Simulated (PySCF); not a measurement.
Here is a job for PySCF.
```python
from pyscf import gto, scf

mol = gto.M(
    atom='''
C    -0.779652   -1.146861    0.062529
C     0.559104   -1.284788    0.224908
C     1.421463   -0.178137    0.176467
C     0.891817    1.102959   -0.044784
C    -0.438764    1.299552   -0.213789
C    -1.418846    0.177810   -0.176143
H    -1.435288   -2.004379    0.101425
H     1.316366   -3.051320    0.532906
H     2.482961   -0.311164    0.308247
H     1.566885    1.947044   -0.079860
H    -0.837021    2.289145   -0.383521
H    -2.176997    0.371255    0.601233
H    -1.991070    0.151087   -1.118677
''',
    basis='sto-3g',
    charge=0,
    spin=1,
    verbose=4,
)

mf = scf.UHF(mol)
mf.kernel()
mo_i, mo_e, stable_i, stable_e = mf.stability(internal=True, external=True, return_status=True, nroots=6, tol=1e-6)
print('internally stable:', stable_i, ' externally stable:', stable_e)
if not stable_i:
    umf = mf.copy()
    umf.scf_summary = {}
    umf.kernel(umf.make_rdm1(mo_i, mf.mo_occ))
mf.analyze()
```

### Question
Give the total energy at the level HF/STO-3G (PySCF) from the first SCF run, before any instability is followed. All questions here are on that first solution.

### Answer
-228.2469 Eh

### Question
What is the computed HOMO energy (HF/STO-3G)?

### Answer
-7.10 eV

### Question
What is the computed number of basis functions (HF/STO-3G)?

### Answer
37

### Question
What <S^2> does HF/STO-3G give?

### Answer
1.366

### Question
What dipole moment does HF/STO-3G give?

### Answer
0.75 D

### Question
Estimate the nuclear repulsion energy that HF/STO-3G returns for this input.

### Answer
208.5624 Eh

These values belong to the first UHF solution, which isn't the lowest: the stability analysis finds it internally unstable, and following the instability leads to -228.2831 Eh with <S^2> = 1.978. Both are heavily spin-contaminated for a doublet (0.75). One C-H bond of this C6H7 radical is stretched to 1.8 times its length.
